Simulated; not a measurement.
Species: adamantane-like cage (HSi)3(cyclopentylSi)O6 (charge 0, multiplicity 1).

Calculation: PBE-D3(BJ)/def2-SVP // B3LYP-D3(BJ)/def2-SVP.

Input:
```yaml
crystal:
  periodic: [false, false, false]
  atoms:
    - { symbol: Si, position_ang: [-0.696863, -0.176444, -0.220683] }
    - { symbol: Si, position_ang: [-0.6129, -2.227925, -2.230461] }
    - { symbol: Si, position_ang: [-2.657748, -0.234087, -2.317195] }
    - { symbol: Si, position_ang: [-2.698448, -2.234501, -0.277437] }
    - { symbol: O, position_ang: [0.214807, -1.199199, -1.204463] }
    - { symbol: O, position_ang: [-1.694824, 0.664, -1.285268] }
    - { symbol: O, position_ang: [-1.733422, -1.203975, 0.619617] }
    - { symbol: O, position_ang: [-3.555882, -1.248011, -1.328313] }
    - { symbol: O, position_ang: [-1.645997, -3.109531, -1.246634] }
    - { symbol: O, position_ang: [-1.607864, -1.241033, -3.151662] }
    - { symbol: H, position_ang: [0.26722, -3.072344, -3.041517] }
    - { symbol: H, position_ang: [-3.487315, 0.589237, -3.199918] }
    - { symbol: H, position_ang: [-3.561585, -3.084519, 0.545802] }
    - { symbol: C, position_ang: [0.35726, 0.884543, 0.848026] }
    - { symbol: C, position_ang: [1.386254, 1.732014, 0.068931] }
    - { symbol: C, position_ang: [2.409282, 2.168767, 1.14197] }
    - { symbol: C, position_ang: [2.309331, 1.117806, 2.28332] }
    - { symbol: C, position_ang: [1.251724, 0.090595, 1.82418] }
    - { symbol: H, position_ang: [-0.307576, 1.554051, 1.42438] }
    - { symbol: H, position_ang: [1.877087, 1.099091, -0.689132] }
    - { symbol: H, position_ang: [0.92719, 2.577902, -0.46382] }
    - { symbol: H, position_ang: [2.154749, 3.170356, 1.522034] }
    - { symbol: H, position_ang: [3.425003, 2.239188, 0.724466] }
    - { symbol: H, position_ang: [1.982034, 1.600484, 3.217472] }
    - { symbol: H, position_ang: [3.275183, 0.63649, 2.498696] }
    - { symbol: H, position_ang: [0.686633, -0.354478, 2.656408] }
    - { symbol: H, position_ang: [1.736765, -0.73818, 1.2812] }
basis:
  gaussian: { orbitals: def2-svp }
hamiltonian:
  xc: pbe
  dispersion: d3bj
output:
  orbitals: { seedname: orb }
  forces: true
magnetization:
  spin_polarized: false
```

Output:

```
Functional definition: PBE
3128 factors; their error is unknown
mean field evaluation 1: about -49092.2366 eV, gradient 1.4e2 eV
mean field evaluation 2: about -49003.9529 eV, gradient 2.5e2 eV
mean field evaluation 4: about -49128.7092 eV, gradient 9.0e0 eV
mean field evaluation 8: about -49128.8566 eV, gradient 3.2e-1 eV
mean field evaluation 16: about -49128.6501 eV, gradient 2.1e-3 eV
mean field -49128.65012056 eV, -1805.4445913354 hartree, gradient 4.2e-5 eV, S^2 0.000000; 0 other end points of the search recorded, 0 dependent functions left out
reference -49128.65017694 eV, -1805.4445934075 hartree; 73, 73 occupied and 213, 213 virtual orbitals, 3128 factors
Total energy: -49129.68670608 eV, -1805.4826851506 hartree
Atom 0 at    -0.696863    -0.176444    -0.220683 Å, force    -0.049376    -0.046185    -0.046873 eV/Å
Atom 1 at    -0.612900    -2.227925    -2.230461 Å, force    -0.147333     0.136330     0.131276 eV/Å
Atom 2 at    -2.657748    -0.234087    -2.317195 Å, force     0.135198    -0.137776     0.145448 eV/Å
Atom 3 at    -2.698448    -2.234501    -0.277437 Å, force     0.140820     0.140321    -0.137551 eV/Å
Atom 4 at     0.214807    -1.199199    -1.204463 Å, force     0.605013     0.005217     0.018648 eV/Å
Atom 5 at    -1.694824     0.664000    -1.285268 Å, force    -0.015166     0.600779    -0.012439 eV/Å
Atom 6 at    -1.733422    -1.203975     0.619617 Å, force    -0.027586     0.000139     0.600584 eV/Å
Atom 7 at    -3.555882    -1.248011    -1.328313 Å, force    -0.613888    -0.010609    -0.023728 eV/Å
Atom 8 at    -1.645997    -3.109531    -1.246634 Å, force     0.004904    -0.614630     0.003847 eV/Å
Atom 9 at    -1.607864    -1.241033    -3.151662 Å, force     0.018289    -0.008888    -0.614332 eV/Å
Atom 10 at     0.267220    -3.072344    -3.041517 Å, force     0.164961    -0.159537    -0.152622 eV/Å
Atom 11 at    -3.487315     0.589237    -3.199918 Å, force    -0.156007     0.154207    -0.166872 eV/Å
Atom 12 at    -3.561585    -3.084519     0.545802 Å, force    -0.163291    -0.160190     0.153833 eV/Å
Atom 13 at     0.357260     0.884543     0.848026 Å, force     0.183943    -0.031025    -0.015752 eV/Å
Atom 14 at     1.386254     1.732014     0.068931 Å, force    -0.003818    -0.027672     0.204367 eV/Å
Atom 15 at     2.409282     2.168767     1.141970 Å, force    -0.128698    -0.187737     0.022406 eV/Å
Atom 16 at     2.309331     1.117806     2.283320 Å, force    -0.107034     0.015054    -0.202406 eV/Å
Atom 17 at     1.251724     0.090595     1.824180 Å, force     0.015834     0.198514    -0.039665 eV/Å
Atom 18 at    -0.307576     1.554051     1.424380 Å, force    -0.162714     0.151043     0.129910 eV/Å
Atom 19 at     1.877087     1.099091    -0.689132 Å, force     0.112966    -0.150491    -0.181548 eV/Å
Atom 20 at     0.927190     2.577902    -0.463820 Å, force    -0.109089     0.191459    -0.129997 eV/Å
Atom 21 at     2.154749     3.170356     1.522034 Å, force    -0.051930     0.228758     0.084210 eV/Å
Atom 22 at     3.425003     2.239188     0.724466 Å, force     0.228104     0.023204    -0.098246 eV/Å
Atom 23 at     1.982034     1.600484     3.217472 Å, force    -0.069404     0.107227     0.213722 eV/Å
Atom 24 at     3.275183     0.636490     2.498696 Å, force     0.216517    -0.111434     0.055965 eV/Å
Atom 25 at     0.686633    -0.354478     2.656408 Å, force    -0.133159    -0.111010     0.187375 eV/Å
Atom 26 at     1.736765    -0.738180     1.281200 Å, force     0.111942    -0.195066    -0.129558 eV/Å
Dipole moment:     0.202343     0.173236     0.177552 e Å
```
